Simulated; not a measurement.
C₄H₁₀BrGa⁺, that is GaEt2Br with one electron fewer, relaxed as a doublet with UKS r2SCAN-D4/def2-SVP, starting from the r2SCAN-D4/def2-SVP geometry of the neutral singlet. Force threshold 0.02 eV/Å.

Start:

Cartesian coordinates in Å:
```
Ga 0.0903 -0.0386 -0.1418
C -1.6101 0.8928 -0.4833
C -1.8329 1.3852 -1.9129
H -1.6712 1.7246 0.2437
H -2.4081 0.1888 -0.1773
H -2.8142 1.8768 -2.0237
H -1.0622 2.1108 -2.2186
H -1.7900 0.5577 -2.6387
C 0.8857 -0.6621 1.5482
C 2.1694 -1.4806 1.4268
H 0.0973 -1.2265 2.0811
H 1.0490 0.2450 2.1615
H 2.5578 -1.7751 2.4166
H 2.0108 -2.4027 0.8454
H 2.9629 -0.9175 0.9110
Br 1.3654 -0.4784 -2.0379
```

```csv
step,energy (eV),largest force component (eV/Å),SCF passes
1,-126707.3202,2.175,24
2,-126707.6202,1.036,29
3,-126707.7173,0.378,28
4,-126707.7344,0.082,23
5,-126707.7367,0.020,23
6,-126707.7369,0.005,25
```

Force components are those of the run's own axes.

End:

```xyz
16

Ga    0.307   -0.114   -0.465
C    -1.526    0.827   -0.438
C    -1.827    1.373   -1.804
H    -1.395    1.572    0.363
H    -2.175    0.003   -0.096
H    -2.824    1.861   -1.739
H    -1.124    2.152   -2.133
H    -1.908    0.597   -2.579
C     0.825   -0.604    1.468
C     2.073   -1.437    1.455
H    -0.087   -1.105    1.831
H     0.920    0.398    1.920
H     2.312   -1.669    2.516
H     1.952   -2.405    0.947
H     2.948   -0.912    1.045
Br    1.529   -0.537   -2.290
```

By distances, no bond broke or formed. The bond that changes most is Ga1–C2, from 1.97 to 2.06 Å (atoms count from 1).

No frequencies were taken in this run, so the end may be a saddle point.

Run time 54 s (2 threads of AMD EPYC 7R13 on a shared host).
